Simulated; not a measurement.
Reactions of C₄H₅I (`C=CC(=C)I`).

Computed with an electronic-structure code on PBE0-D4/def2-TZVP structures; ΔE is electronic, products minus reactants. CCSD(T)/CBS adds triple-zeta CCSD(T) − MP2 to the extrapolated MP2 energy (def2 sets, frozen cores). This one scheme is used for every species. Functionals use def2-TZVPP. Elements past krypton have def2 core potentials. For I outer-core shells are correlated without core-valence functions, which leaves a few kJ/mol of doubt a bond. One conformer a species, not always the lowest.

| reaction | ωB97M-V (kJ/mol) | CCSD(T)/CBS(def2) (kJ/mol) |
| --- | --- | --- |
| `C=CC(=C)I` + NH₃ → `C=CC(=C)N` + HI | -8 | 7 |
| `C=CC(=C)I` + NH₃ → `C=C(N)I` + `C=C` | 35 | 46 |
| `C=CC(=C)I` + `C=CCO` → `C=CCOC=C` + `C=CI` | 34 | 44 |
| `C=CC(=C)I` + `FBF` → `C=CB(F)F` + `C=CI` | -30 | -22 |
| `C=CC(=C)I` + `CF` → `C=CC(=C)CF` + HI | -26 | -15 |

Largest T1 diagnostic: 0.013, for `FBF`.

Wall-clock times of runs on species here: CCSD(T)/def2-TZVPP single point (13 runs), 0.8 s to 6.7 min each. They ran on 2 to 4 threads of various AMD EPYC, Arm Neoverse and Intel Xeon processors (where recorded). Some shared hosts; development build.
